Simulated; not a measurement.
Results of a calculation; reference values are marked as such.
All-electron atom: Sg IV in [Rn] 5f14 6d2 7s1 (not the ground configuration).

Code: a radial shooting solver on a logarithmic mesh with Libxc functionals. Model: Dirac Kohn-Sham, PBEsol, spin-unpolarised, spherical densities, point nucleus; open shells fill j = l - 1/2 first.

Energy parts (hartree):
part                        energy
total                  -40817.0303
kinetic                 55828.2297
electron-nucleus      -110725.7909
Hartree                 14700.4760
exchange-correlation     -619.9451

Orbitals (lengths in bohr, moments of r in powers of bohr):
orbital  occ.  eigenvalue (hartree)   <1/r>      <r>  small-component weight
1s1/2       2             -6097.400   165.7  0.01082                1.81e-01
2s1/2       2             -1207.421   43.43  0.04452                4.39e-02
2p1/2       2             -1168.053   43.13  0.03520                4.40e-02
2p3/2       4             -874.3416   26.91  0.04758                3.45e-02
3s1/2       2             -318.8011   15.37   0.1172                1.53e-02
3p1/2       2             -301.2092   15.20   0.1092                1.53e-02
3p3/2       4             -231.0615   10.88   0.1313                1.25e-02
3d3/2       4             -205.4178   10.78   0.1122                1.24e-02
3d5/2       6             -192.6788   10.07   0.1184                1.17e-02
4s1/2       2             -88.69126   6.553   0.2522                5.86e-03
4p1/2       2             -80.51423   6.416   0.2487                5.75e-03
4p3/2       4             -60.97672   4.941   0.2899                4.66e-03
4d3/2       4             -48.72512   4.773   0.2821                4.44e-03
4d5/2       6             -45.40898   4.520   0.2934                4.20e-03
4f5/2       6             -29.27344   4.297   0.2738                3.85e-03
4f7/2       8             -28.32180   4.202   0.2792                3.76e-03
5s1/2       2             -22.32990   3.000   0.5053                2.13e-03
5p1/2       2             -18.85517   2.877   0.5177                2.02e-03
5p3/2       4             -13.51775   2.305   0.6019                1.58e-03
5d3/2       4              -8.59894   2.091   0.6471                1.35e-03
5d5/2       6              -7.82711   1.987   0.6742                1.26e-03
5f5/2       6              -2.23206   1.543   0.8505                8.03e-04
5f7/2       8              -2.09565   1.500   0.8738                7.66e-04
6s1/2       2              -4.41329   1.276    1.079                5.61e-04
6p1/2       2              -3.29371   1.153    1.176                4.69e-04
6p3/2       4              -2.35068  0.9131    1.421                3.20e-04
6d3/2       2              -1.15409  0.6690    1.899                1.71e-04
6d5/2       0              -1.08209  0.6315    1.999                1.53e-04
7s1/2       1              -1.12791  0.5069    2.525                1.07e-04

The highest occupied level is 7s1/2 at -30.692 eV. The density falls to 0.001 e/bohr^3 at r = 3.81 bohr.

Cost: the calculation behind this took 0.18 s of wall time on one thread (processor not recorded).
